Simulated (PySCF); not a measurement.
Effect of structural changes

Computed with PySCF 2.14.0, TDDFT CAM-B3LYP/aug-cc-pVDZ excited states, vertical, gas phase. Geometry: PBE0-D3(BJ)/def2-SVP.

Each molecule in one low-energy conformer.

**Question.** How does the largest two-photon cross section among the few lowest singlets (linear parallel light, single beam, Lorentzian half width 0.1 eV, states within 0.08 eV summed) change along this series?
- CS(=O)(=O)c1ccccn1 (H on C replaced by SO2CH3)
- CC(C)c1ccccn1 (H on C replaced by iPr)
- COCc1ccccn1 (H on C replaced by CH2OCH3)
- CC(=O)c1ccccn1 (H on C replaced by COCH3)
- CSc1ccccn1 (H on C replaced by SCH3)
- O=Cc1ccccn1 (H on C replaced by CHO)

**Answer.** 
| molecule | S1 (eV) | f(S1) | largest σ (GM) | at photon λ (nm) |
| --- | --- | --- | --- | --- |
| CS(=O)(=O)c1ccccn1 | 5.00 | 0.004 | 1.0 | 371 |
| CC(C)c1ccccn1 | 5.04 | 0.004 | 1.3 | 382 |
| COCc1ccccn1 | 5.10 | 0.004 | 1.0 | 378 |
| CC(=O)c1ccccn1 | 3.77 | 0.000 | 1.6 | 430 |
| CSc1ccccn1 | 4.78 | 0.063 | 2.8 | 474 |
| O=Cc1ccccn1 | 3.70 | 0.000 | 1.7 | 437 |

The largest two-photon cross section among the few lowest singlets (linear parallel light, single beam, Lorentzian half width 0.1 eV, states within 0.08 eV summed) is lowest for COCc1ccccn1 and highest for CSc1ccccn1.

Timing: 6 timed runs behind this (inputs of 13 to 20 atoms) took 47 s to 2.6 min of wall time each (median 1.7 min), on one thread of various AMD EPYC, Arm Neoverse and Intel Xeon processors. The hosts were shared, so the times are rough.
